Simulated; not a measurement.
Basis sets compared for trans-[Ni(H2O)2(en)2]2+ (C4H20N4NiO2²⁺). Charge 2, multiplicity 3. Geometry r2SCAN-D4/def2-SVP. The program on 2 threads of AMD EPYC 7R13 on a shared host and a share (18 GiB) of an NVIDIA H100 80GB HBM3; times are rough, and most runs start from earlier orbitals.

```tsv
atom	x (Å)	y (Å)	z (Å)
C1	1.6957	-2.1257	1.0917
C2	2.3895	-1.6879	-0.1828
C3	-2.1509	1.6254	-1.1506
C4	-1.9354	2.1874	0.2405
N5	0.9154	-0.9816	1.6261
N6	1.3712	-1.1479	-1.1181
N7	-0.8799	1.0211	-1.6224
N8	-1.4063	1.1094	1.1130
Ni9	0.0000	0.0003	0.0001
O10	1.4475	1.5934	0.1867
O11	-1.4473	-1.5934	-0.1841
H12	2.2405	1.7381	-0.3537
H13	1.4503	2.3198	0.8298
H14	-2.0049	-1.7997	-0.9509
H15	-1.6840	-2.2590	0.4807
H16	1.5646	-0.3136	2.0553
H17	0.3240	-1.2993	2.3998
H18	2.4295	-2.5071	1.8202
H19	0.9939	-2.9491	0.8783
H20	3.1138	-0.8856	0.0355
H21	2.9569	-2.5249	-0.6214
H22	0.8479	-1.9321	-1.5218
H23	1.8365	-0.7094	-1.9184
H24	-0.2369	1.7747	-1.8876
H25	-1.0453	0.5054	-2.4918
H26	-2.5184	2.4098	-1.8321
H27	-2.9180	0.8336	-1.1255
H28	-1.1909	3.0003	0.2104
H29	-2.8704	2.6201	0.6321
H30	-2.1743	0.4721	1.3495
H31	-1.1143	1.5054	2.0115
```

Single mean-field runs in def2-TZVP are fitted with def2-universal-jkfit.

```tsv
level	functions	energy (Eh)	HOMO (eV)	LUMO (eV)	wall time
PBE-D4/def2-SVP	271	-2040.3806	-11.83	-10.67	2.8 s
PBE0-D4/def2-SVP	271	-2040.4524	-14.11	-8.30	3.4 s
```

Q: Estimate the rows for PBE-D4/def2-TZVP (with forces), PBE0-D4/def2-TZVP.

A: 
```csv
level,functions,energy (Eh),HOMO (eV),LUMO (eV),wall time
PBE-D4/def2-TZVP (with forces),475,-2041.1933,-12.05,-11.04,3.7 s
PBE0-D4/def2-TZVP,475,-2041.2459,-14.19,-8.60,3.4 s
```
